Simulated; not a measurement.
Species: Rn I. Configuration: [Hg] 6p5 7s1 (not the ground configuration). Method: scalar-relativistic Kohn-Sham, BP86, spin-unpolarised, spherical densities, finite nucleus; Fermi nuclear charge, rms radius 5.6915 fm; computed with a radial shooting solver on a logarithmic mesh with Libxc functionals.

Radial electron density D(r) = 4 pi r^2 rho(r):

r (bohr)   D(r) (e/bohr)
0.000689           9.206
0.0008086          11.58
0.0009565          14.68
0.001122           18.32
0.001328           22.97
0.001558           28.32
0.001843           35.01
0.002163           42.48
0.002559           51.51
0.003027           61.65
0.003552           72.17
0.004202           83.71
0.004931           94.63
0.005833           105.2
0.006845           113.5
0.008097           119.5
0.009502           121.8
0.01124            120.5
0.0133             116.2
0.0156             111.1
0.01846            107.7
0.02166            109.3
0.02562            118.1
0.03007            132.7
0.03557            150.4
0.04174            162.8
0.04938            164.7
0.05841            154.1
0.06855            139.0
0.08109            130.2
0.09516            135.7
0.1126             150.5
0.1321             156.8
0.1563             142.1
0.1834             114.4
0.2169             93.40
0.2566             94.96
0.3011             106.4
0.3562             105.5
0.418              85.34
0.4945             57.59
0.5803             39.88
0.6865             32.78
0.8056             29.55
0.9529             24.00
1.127              16.83
1.323              11.24
1.565              7.710
1.836              5.775
2.172              4.216
2.549              2.849
3.016              1.665
3.539             0.9165
4.186             0.4993
4.952             0.3107
5.811             0.2149
6.874             0.1369
8.067            0.07472
9.543            0.03050
11.2            0.009770
13.25           0.002158
15.55          0.0003749

D(r) has 4 maxima, at r = 0.00973, 0.0467, 0.129, 0.326 bohr, and minima at 0.0192, 0.0824, 0.233 bohr, inside which lie 1.86, 10.92, 30.16 electrons.

The calculation behind this took 0.19 s of wall time on one thread (processor not recorded).
